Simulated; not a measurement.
Bh III, configuration [Rn] 5f14 6d4 7s1 (the NIST ground configuration). All-electron calculation, Dirac Kohn-Sham, PBE, spin-unpolarised, spherical densities, finite nucleus; open shells fill j = l - 1/2 first; Fermi nuclear charge, rms radius 5.97 fm (estimated from 0.836 A^(1/3) + 0.57 fm). Program: a radial shooting solver on a logarithmic mesh with Libxc functionals.

Spin-orbit splittings of the eigenvalues, e(l+1/2) - e(l-1/2), with zeta = 2 splitting/(2l+1) and mean radii in bohr:

shell,occ.,splitting (eV),zeta (eV),<r> j=l-1/2,<r> j=l+1/2
2p,6,8390,5594,0.03454,0.04705
3p,6,2007,1338,0.1074,0.1297
3d,10,362.3,144.9,0.1108,0.1171
4p,6,561.0,374.0,0.2446,0.2859
4d,10,94.87,37.95,0.2780,0.2894
4f,14,27.35,7.813,0.2696,0.2749
5p,6,154.2,102.8,0.5080,0.5920
5d,10,22.33,8.933,0.6345,0.6613
5f,14,4.084,1.167,0.8213,0.8435
6p,6,27.71,18.47,1.146,1.396
6d,4,1.948,0.7791,1.922,2.045
7p,0,3.239,2.160,3.064,3.665

Time and hardware: the run behind this took 0.22 s of wall time on one thread (processor not recorded).
